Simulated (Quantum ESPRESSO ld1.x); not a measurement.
Np43+, 50 electrons, occupied as [Kr] 4d10 4f4 (the NIST ground configuration).

Method: Dirac Kohn-Sham, PW91, spin-unpolarised, spherical densities, point nucleus; open shells are shared between the two j in proportion to 2j + 1; computed with ld1.x of Quantum ESPRESSO 7.5.

Energy parts (hartree):
part                     energy
total                 -27750.01
kinetic                34510.20
electron-nucleus      -68530.45
Hartree                 6685.57
exchange-correlation    -415.33

Orbitals (lengths in bohr, moments of r in powers of bohr; <r^-3> diverges for s and p1/2):
orbital     occ.  eigenvalue (hartree)  <1/r>      <r>  <r^-3>
1s1/2          2            -4438.5027  125.6  0.01342       -
2s1/2          2             -886.7573  31.79  0.05554       -
2p1/2          2             -857.5576  31.66  0.04492       -
2p3/2          4             -708.9368  23.08  0.05530   36770
3s1/2          2             -273.7727  11.60   0.1441       -
3p1/2          2             -260.6777  11.48   0.1353       -
3p3/2          4             -225.9450  9.224   0.1534    9293
3d3/2          4             -205.5784  9.111   0.1322    1651
3d5/2          6             -198.5660  8.662   0.1376    1264
4s1/2          2             -113.7889  5.240   0.3005       -
4p1/2          2             -107.8994  5.141   0.2968       -
4p3/2          4              -97.5363  4.372   0.3269    2856
4d3/2          4              -88.3660  4.234   0.3166   496.2
4d5/2          6              -86.3348  4.080   0.3249   373.2
4f5/2    1.71429              -74.9735  3.884   0.2981   99.98
4f7/2    2.28571              -74.3708  3.828   0.3018   94.04

The highest occupied level is 4f7/2 at -2023.7 eV. Summed over all electrons, <r^2> = 2.925 bohr^2, which gives a Langevin (diamagnetic) susceptibility term of -2.32 x 10^-6 cm^3/mol. The density falls to 0.001 e/bohr^3 at r = 0.94 bohr. For comparison, the ionisation energy in NIST's Atomic Spectra Database is 2070 eV (theoretical). In exact Kohn-Sham theory the highest level is minus the ionisation energy; the functional's error, spin-orbit coupling or QED terms that a run lacks, the filling of open shells and the uncertainty of a tabulated value can all part the two.

Beside tabulated values, note that spin-unpolarised runs miss the spin-polarisation part of the exchange energy of open shells.

Time and hardware: the run behind this needed 1.2 s of wall time on one thread (processor not recorded).
